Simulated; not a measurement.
Reactions of CH$_{8}$AlBSi (`[BH2][AlH][CH2][SiH3]`).

Program: an electronic-structure code. Geometries: PBE0-D4/def2-TZVP. ΔE: electronic, gas phase. CCSD(T)/CBS adds triple-zeta CCSD(T) − MP2 to the extrapolated MP2 energy (def2 sets, frozen cores). This one scheme is used for every species. Elements past krypton have def2 core potentials. For Sb, Te outer-core shells are correlated without core-valence functions, which leaves a few kJ/mol of doubt a bond. One conformer a species, not always the lowest.

| reaction | CCSD(T)/CBS(def2) (eV) |
| --- | --- |
| `[BH2][AlH][CH2][SiH3]` → `CB[SiH2][AlH2]` | ? |
| `[BH2][AlH][CH2][SiH3]` + HCl → `[SiH3][CH2][AlH][Cl]` + BH₃ | -2.07 |
| `[BH2][AlH][CH2][SiH3]` → `[BH2][AlH][CH3]` + `[SiH2]` | 2.57 |
| `[BH2][AlH][CH2][SiH3]` + `BCO[SiH3]` → `BC(B)O[SiH3]` + `[AlH2][CH2][SiH3]` | -0.48 |
| `[BH2][AlH][CH2][SiH3]` + `C#C[SiH3]` → `[BH2][AlH2]` + `C#C[SiH2]C[SiH3]` | ? |
| `[BH2][AlH][CH2][SiH3]` + `C=NCO` → `C=NCO[SiH3]` + `[BH2][AlH][CH3]` | -0.80 |
| `[BH2][AlH][CH2][SiH3]` + H₂Te → `[SiH3][CH2][AlH][TeH]` + BH₃ | -1.65 |
| `[BH2][AlH][CH2][SiH3]` + `CN(C)[SiH3]` → `[BH2][AlH][N](C)[SiH3]` + `CC[SiH3]` | -1.12 |
| `[BH2][AlH][CH2][SiH3]` + `CN[SiH3]` → `[BH2][AlH][N](C)[SiH3]` + `C[SiH3]` | ? |
| `[BH2][AlH][CH2][SiH3]` + `[SbH3]` → `[BH2][AlH][SbH2]` + `C[SiH3]` | -0.65 |

Fill in the missing values. (Estimate.)

The calculation gave: `[BH2][AlH][CH2][SiH3]` → `CB[SiH2][AlH2]`: -0.24 eV; `[BH2][AlH][CH2][SiH3]` + `C#C[SiH3]` → `[BH2][AlH2]` + `C#C[SiH2]C[SiH3]`: +0.06 eV; `[BH2][AlH][CH2][SiH3]` + `CN[SiH3]` → `[BH2][AlH][N](C)[SiH3]` + `C[SiH3]`: -0.95 eV.

Largest T1 diagnostic: 0.014, for `CB[SiH2][AlH2]`.

Wall times of runs on species here (2 to 14 atoms): PBE0-D4/def2-TZVP relaxation (24 runs), 0.65 s to 1.9 min each; PBE0-D4/def2-TZVP vibrational analysis (19 runs), 0.9 s to 5.2 min each. They ran on 2 to 4 threads of various Arm Neoverse and Intel Xeon processors (where recorded). Some hosts were shared, and the program was a development build.
